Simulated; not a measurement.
All-electron atom: Bk+ in [Rn] 5f9 7s1. All-electron calculation, Dirac Kohn-Sham, PBE, spin-unpolarised, spherical densities, finite nucleus; open shells fill j = l - 1/2 first; Fermi nuclear charge, rms radius 5.82 fm (estimated from 0.836 A^(1/3) + 0.57 fm). Program: a radial shooting solver on a logarithmic mesh with Libxc functionals.

Normalised radial functions P(r) = r R(r) (large component), r in bohr:

r,7s1/2
0.0009797,0.0256
0.001141,0.0279
0.001338,0.0305
0.001571,0.0332
0.001843,0.0358
0.002163,0.0384
0.002538,0.0409
0.002979,0.0430
0.003496,0.0447
0.004102,0.0457
0.004775,0.0458
0.005604,0.0446
0.006576,0.0419
0.007717,0.0374
0.009056,0.0306
0.01063,0.0214
0.01247,0.0097
0.01464,-0.0043
0.01718,-0.0200
0.01999,-0.0355
0.02346,-0.0506
0.02754,-0.0623
0.03231,-0.0678
0.03792,-0.0642
0.0445,-0.0494
0.05222,-0.0231
0.06128,0.0123
0.07191,0.0505
0.08372,0.0807
0.09825,0.0950
0.1153,0.0821
0.1353,0.0391
0.1588,-0.0254
0.1863,-0.0905
0.2187,-0.1287
0.2566,-0.1167
0.3011,-0.0491
0.3505,0.0478
0.4114,0.1436
0.4827,0.1863
0.5665,0.1462
0.6648,0.0290
0.7801,-0.1223
0.9155,-0.2468
1.074,-0.2923
1.261,-0.2361
1.468,-0.0982
1.722,0.1010
2.021,0.3083
2.372,0.4792
2.784,0.5831
3.267,0.6073
3.833,0.5573
4.498,0.4533
5.279,0.3259
6.146,0.2107
7.212,0.1147
8.463,0.0523
9.932,0.0196
11.65,0.0058

7s1/2: eigenvalue -9.224 eV, 6 radial nodes at r = 0.0140, 0.0582, 0.150, 0.326, 0.686, 1.59 bohr, <r> = 3.64 bohr, 90 % of the charge inside 5.28 bohr.

Cost: the calculation behind this needed 0.23 s (wall time) on one thread (processor not recorded).
